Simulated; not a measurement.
Coupled-cluster run, CH4Cl2OSi, SMILES `C[Si](O)(Cl)Cl`.

```yaml
crystal:
  periodic: [false, false, false]
  atoms:
    - {symbol: C, position_ang: [-1.218041, 0.372375, 0.073448]}
    - {symbol: Si, position_ang: [0.514635, -0.154083, -0.236698]}
    - {symbol: O, position_ang: [1.240507, -0.422241, 1.193390]}
    - {symbol: Cl, position_ang: [0.569850, -1.856275, -1.380361]}
    - {symbol: Cl, position_ang: [1.540075, 1.280836, -1.284523]}
    - {symbol: H, position_ang: [-1.734114, 0.561518, -0.869002]}
    - {symbol: H, position_ang: [-1.228010, 1.286851, 0.670090]}
    - {symbol: H, position_ang: [-1.752772, -0.409215, 0.617067]}
    - {symbol: H, position_ang: [2.156369, -0.706167, 1.199491]}
basis:
  gaussian: {orbitals: def2-SVP}
correlation: {method: ccsd_t}
```

```sh
$ dft run in.yaml --threads 4 --pin off --events-out ev --progress --plain --max-ram 10444MiB
```

Output of the program, abridged:

```
Functional definition: HF
968 factors; integrals over basis functions are off by at most 9.9e-4 eV
mean field evaluation 1: about -35989.4718 eV, gradient 3.7e1 eV
mean field evaluation 2: about -35989.4742 eV, gradient 3.7e1 eV
mean field evaluation 4: about -35992.4229 eV, gradient 3.1e0 eV
mean field evaluation 8: about -35992.4527 eV, gradient 9.9e-5 eV
mean field -35992.45274850 eV, -1322.6982419466 hartree, gradient 1.2e-6 eV, S^2 0.000000; 0 other end points of the search recorded, 0 dependent functions left out
17 core orbitals not correlated: weight in the atoms' cores, before any rotation towards them, 1.000 or more for the frozen orbitals, at most 0.000 for the correlated occupied ones
reference -35992.45274850 eV, -1322.6982419466 hartree; 16, 16 occupied and 69, 69 virtual orbitals, 968 factors
second order -18.67394060 eV of doubles, -0.00000000 eV of singles
cycle   1  -19.51138079 eV  change   -8.4e-1 eV  update   8.4e-2
cycle   2  -19.89293129 eV  change   -3.8e-1 eV  update   2.3e-2
cycle   3  -19.97271250 eV  change   -8.0e-2 eV  update   1.1e-2
cycle   4  -19.97191897 eV  change    7.9e-4 eV  update   2.2e-3
cycle   5  -19.97148868 eV  change    4.3e-4 eV  update   7.4e-4
cycle   6  -19.97149025 eV  change   -1.6e-6 eV  update   2.2e-4
cycle   7  -19.97142198 eV  change    6.8e-5 eV  update   6.6e-5
cycle   8  -19.97142984 eV  change   -7.9e-6 eV  update   1.9e-5
perturbative correction -0.45708608 eV, -0.0167976037 hartree
Total energy: -36012.88126442 eV, -1323.4489760597 hartree
```

Run time 4.1 s (4 threads of an Arm Neoverse V1 on a shared host); peak host memory 0.47 GiB.

Correlation energy per correlated electron: -0.638 eV. T1 diagnostic: 0.0091.
